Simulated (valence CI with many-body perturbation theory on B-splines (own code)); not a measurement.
# Level structure of Ds⁸⁷⁺

Level of theory: valence CI with perturbative core correlation (CI+MBPT): five valence electrons over a frozen Dirac-Fock core [Ar], radial functions for each j: 7 s, 7 p, 8 d, 6 f, 4 g, 1 h, with the one-electron correlation potential Σ1 (screened to all orders), the two-electron term Σ2, the three-electron term Σ3, Breit, model QED; selected single and double excitations, second order for the rest, scaled by the run's own slope (own B-spline code, finite nucleus).

No measured spectrum was set against this ion. As an estimate, large intervals hold to a few tenths of a per cent, small ones and those within an open d or f shell to about a per cent. Excitations out of the core, of the other parity, are not computed and may begin above about 432 eV (a cautious bound); beyond it only levels of the ground parity were kept, without lifetimes. Only levels of the ground parity were solved; by the run's estimate the other parity begins above the list, which can be wrong where configurations are misplaced.

Levels 1 to 10 of 10, with energies above the lowest level, (3d3/2^4 3d5/2) J=5/2. "Leading %" is the weight of the configuration and term that name the level; weights of strongly mixed levels are sums over their largest components and can fall short. In the jj column 3d3/2^4 stands for four electrons in 3d with j = 3/2.

```json
{"No.": "1", "Configuration": "3d⁵", "Term": "²D", "J": "5/2", "E (eV)": "0.00", "Leading %": "29", "Second component": "21 % 3d⁵ ²F", "g": "1.189", "Leading jj": "3d3/2^4 3d5/2 (100 %)"}
{"No.": "2", "Configuration": "3d⁵", "Term": "⁴P", "J": "5/2", "E (eV)": "437.10", "Leading %": "27", "Second component": "26 % 3d⁵ ⁶S", "g": "1.284", "Leading jj": "3d3/2^3 3d5/2^2 (100 %)"}
{"No.": "3", "Configuration": "3d⁵", "Term": "²H", "J": "11/2", "E (eV)": "451.02", "Leading %": "49", "Second component": "26 % 3d⁵ ⁴G", "g": "1.066", "Leading jj": "3d3/2^3 3d5/2^2 (100 %)"}
{"No.": "4", "Configuration": "3d⁵", "Term": "⁴G", "J": "7/2", "E (eV)": "452.82", "Leading %": "28", "Second component": "28 % 3d⁵ ²F", "g": "1.145", "Leading jj": "3d3/2^3 3d5/2^2 (100 %)"}
{"No.": "5", "Configuration": "3d⁵", "Term": "⁴D", "J": "3/2", "E (eV)": "458.89", "Leading %": "36", "Second component": "24 % 3d⁵ ⁴P", "g": "1.071", "Leading jj": "3d3/2^3 3d5/2^2 (100 %)"}
{"No.": "6", "Configuration": "3d⁵", "Term": "²G", "J": "9/2", "E (eV)": "463.78", "Leading %": "40", "Second component": "22 % 3d⁵ ⁴F", "g": "1.105", "Leading jj": "3d3/2^3 3d5/2^2 (100 %)"}
{"No.": "7", "Configuration": "3d⁵", "Term": "²D", "J": "5/2", "E (eV)": "472.59", "Leading %": "44", "Second component": "22 % 3d⁵ ²F", "g": "1.100", "Leading jj": "3d3/2^3 3d5/2^2 (100 %)"}
{"No.": "8", "Configuration": "3d⁵", "Term": "²G", "J": "7/2", "E (eV)": "478.83", "Leading %": "39", "Second component": "38 % 3d⁵ ²F", "g": "1.037", "Leading jj": "3d3/2^3 3d5/2^2 (100 %)"}
{"No.": "9", "Configuration": "3d⁵", "Term": "²S", "J": "1/2", "E (eV)": "484.66", "Leading %": "39", "Second component": "28 % 3d⁵ ⁴P", "g": "1.640", "Leading jj": "3d3/2^3 3d5/2^2 (99 %)"}
{"No.": "10", "Configuration": "3d⁵", "Term": "²D", "J": "3/2", "E (eV)": "515.26", "Leading %": "69", "Second component": "13 % 3d⁵ ⁴F", "g": "0.801", "Leading jj": "3d3/2^3 3d5/2^2 (100 %)"}
```

The ionisation energy to 3d⁴ ³P0 of the next ion comes out as 12807 eV (NIST: 12810 ± 250 eV (theoretical)). All 10 levels together are meant to be complete up to 432.08 eV.

Timing: the calculation behind this needed 34 s (wall time) on one thread of Intel Xeon at 2.3 GHz. The host was shared, so the time is rough.
